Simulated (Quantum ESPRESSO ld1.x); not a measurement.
The numbers below are computed, except where a source is named.
Task: All-electron atom: Np11+ in [Hg] 6p2. Level of theory: Dirac Kohn-Sham, LDA (Slater exchange, Perdew-Zunger correlation), spin-unpolarised, spherical densities, point nucleus; open shells are shared between the two j in proportion to 2j + 1 (ld1.x of Quantum ESPRESSO 7.5). Some entries of the table are withheld. Estimate them.

| orbital | occ. | eigenvalue (eV) | <1/r> (bohr^-1) | <r^2> (bohr^2) |
|---|---|---|---|---|
| 1s1/2 | 2 | -119024 | 125.4 | 0.0002537 |
| 2s1/2 | 2 | -22462.2 | (1) | 0.003732 |
| 2p1/2 | 2 | -21672.8 | 31.64 | 0.002566 |
| 2p3/2 | 4 | -17634.9 | 23.07 | 0.003731 |
| 3s1/2 | 2 | -5820.19 | 11.53 | 0.02416 |
| 3p1/2 | 2 | -5461.76 | (2) | 0.02168 |
| 3p3/2 | 4 | -4528.72 | (3) | 0.02780 |
| 3d3/2 | 4 | -3963.77 | 9.060 | 0.02082 |
| 3d5/2 | 6 | -3775.61 | 8.608 | 0.02244 |
| 4s1/2 | 2 | -1619.91 | 4.947 | 0.1117 |
| 4p1/2 | 2 | -1458.18 | 4.833 | 0.1113 |
| 4p3/2 | 4 | -1212.95 | 4.049 | 0.1387 |
| 4d3/2 | 4 | (4) | (5) | 0.1375 |
| 4d5/2 | 6 | (6) | (7) | 0.1461 |
| 4f5/2 | 6 | (8) | 3.455 | 0.1385 |
| 4f7/2 | 8 | (9) | 3.395 | 0.1427 |
| 5s1/2 | 2 | -492.558 | 2.220 | 0.4704 |
| 5p1/2 | 2 | -428.693 | 2.111 | 0.5074 |
| 5p3/2 | 4 | -368.058 | 1.826 | 0.6259 |
| 5d3/2 | 4 | -273.454 | 1.626 | 0.7604 |
| 5d5/2 | 6 | -264.013 | 1.570 | 0.8046 |
| 6s1/2 | 2 | -196.990 | 1.058 | 1.832 |
| 6p1/2 | 0.666667 | -174.203 | 0.9883 | 2.075 |
| 5f5/2 | 0 | -158.776 | 1.218 | 1.269 |
| 6p3/2 | 1.33333 | -158.187 | 0.8885 | 2.467 |
| 5f7/2 | 0 | -157.157 | 1.201 | 1.299 |
| 7s1/2 | 0 | -105.862 | 0.6105 | 5.457 |

Result: 
(1) 2s1/2 <1/r> (bohr^-1): 31.76
(2) 3p1/2 <1/r> (bohr^-1): 11.42
(3) 3p3/2 <1/r> (bohr^-1): 9.154
(4) 4d3/2 eigenvalue (eV): -956.183
(5) 4d3/2 <1/r> (bohr^-1): 3.874
(6) 4d5/2 eigenvalue (eV): -911.218
(7) 4d5/2 <1/r> (bohr^-1): 3.714
(8) 4f5/2 eigenvalue (eV): -573.461
(9) 4f7/2 eigenvalue (eV): -561.601

Timing: the calculation behind this took 1.6 s on one thread (processor not recorded).
